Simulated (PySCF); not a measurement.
C6H4ClF.
Z-matrix (Å and degrees, PBE0-D3(BJ)/def2-SVP geometry), rows numbered from 1:
```
F 
C   1  1.3311
C   2  1.3899  1  119.22
C   3  1.3922  2  119.23  1  -179.87
C   4  1.3948  3  119.70  2    -0.03
Cl  5  1.7321  4  119.71  3   179.96
C   5  1.3948  4  120.68  3    -0.03
C   2  1.3899  1  119.30  3  -179.97
H   3  1.0913  2  119.44  1     0.10
H   4  1.0909  3  120.57  2   179.94
H   7  1.0909  5  119.72  4  -179.97
H   8  1.0913  2  119.48  1    -0.12
```

All values: PBE0/pcSseg-1 and CAM-B3LYP/def2-SVPD (PySCF, non-relativistic), on one gas-phase PBE0-D3(BJ)/def2-SVP geometry that isn't relaxed in the solvent. The solvent is an IEF-PCM continuum (Bondi radii, 1.10 Å for H, scaled by 1.2). Only the electrostatic response of the medium enters.

Gas phase at PBE0/pcSseg-1: HOMO -7.17 eV, LUMO -0.92 eV, dipole 0.30 D.

Question: What does the continuum do to the energy, the frontier levels and the dipole at PBE0/pcSseg-1 in chloroform and dichloromethane?

Answer: 
```csv
solvent,ε,E(solvent) − E(gas) (kcal/mol),polarisation term (kcal/mol),distortion of the solute (kcal/mol),HOMO (eV),LUMO (eV),dipole (D)
chloroform,4.711,-2.35,-2.54,0.19,-7.13,-0.80,0.42
dichloromethane,8.93,-2.81,-3.07,0.26,-7.13,-0.79,0.45
```

The first energy column is the sum of the next two and covers electrostatics alone. From chloroform to dichloromethane the lowering changes by a factor 1.19, Onsager's factor (ε − 1)/(2ε + 1) by 1.18 and ε itself by 1.9.

Question: Which ESP-fitted charges (PBE0/pcSseg-1) respond most in chloroform (means over atoms taken as equivalent)?

Answer: 
```
  atoms           environment  gas (e)  solvent (e)  change
    Cl6         aryl chlorine   -0.056       -0.072  -0.016
H10/H11     aromatic hydrogen   +0.123       +0.136  +0.013
 H9/H12     aromatic hydrogen   +0.211       +0.224  +0.013
     F1         aryl fluorine   -0.208       -0.217  -0.009
  C4/C7    aromatic CH carbon   +0.091       +0.083  -0.008
     C2   aromatic C–F carbon   +0.484       +0.480  -0.004
  C3/C8    aromatic CH carbon   -0.429       -0.432  -0.003
     C5  aromatic C–Cl carbon   -0.211       -0.213  -0.002
```

Question: Which Mayer bond orders change most in chloroform?

Answer: 
```tsv
bond	length (Å)	gas	solvent	change
C5–Cl6	1.732	1.085	1.071	-0.014
F1–C2	1.331	0.907	0.899	-0.008
C3–C4	1.392	1.412	1.417	+0.005
C7–C8	1.392	1.412	1.417	+0.005
C4–C5	1.395	1.361	1.356	-0.005
C5–C7	1.395	1.361	1.356	-0.005
C3–H9	1.091	0.943	0.940	-0.003
C8–H12	1.091	0.943	0.940	-0.003
```

Question: How do the nuclear quadrupole coupling constants eQVzz/h respond in chloroform?

Answer: 
```tsv
nucleus	Q (barn)	gas (MHz)	solvent (MHz)	η gas	η solvent
35Cl at Cl6	-0.0817	-76.04	-74.96	0.07	0.08
```

Gas phase at CAM-B3LYP/def2-SVPD: HOMO -8.39 eV, LUMO 0.11 eV, dipole 0.22 D.

Question: What does the continuum do to the energy, the frontier levels and the dipole at CAM-B3LYP/def2-SVPD in chloroform and dichloromethane?

Answer: 
| solvent | ε | E(solvent) − E(gas) (kcal/mol) | polarisation term (kcal/mol) | distortion of the solute (kcal/mol) | HOMO (eV) | LUMO (eV) | dipole (D) |
| --- | --- | --- | --- | --- | --- | --- | --- |
| chloroform | 4.711 | -2.36 | -2.57 | 0.21 | -8.33 | 0.26 | 0.33 |
| dichloromethane | 8.93 | -2.81 | -3.12 | 0.31 | -8.33 | 0.28 | 0.35 |

Question: How does the static polarisability (CAM-B3LYP/def2-SVPD, frozen core, with the continuum's full static response) change?

Answer: 
```tsv
medium	isotropic (au)	principal values (au)	⟨r²⟩ of the electrons (bohr²)
gas	81.9	49.7, 86.0, 110.0	1238.2
chloroform	103.1	61.5, 110.5, 137.3	1238.3
dichloromethane	108.0	64.9, 116.4, 142.8	1238.3
```

The isotropic value in dichloromethane is 1.32 times the gas-phase one; no cavity-field correction is applied. ⟨r²⟩ is taken about the centre of nuclear charge.

The run took 17 s on Arm Neoverse V1, one thread, on a shared host. This is the whole shielding run at PBE0/pcSseg-1 in dichloromethane, SCF included.
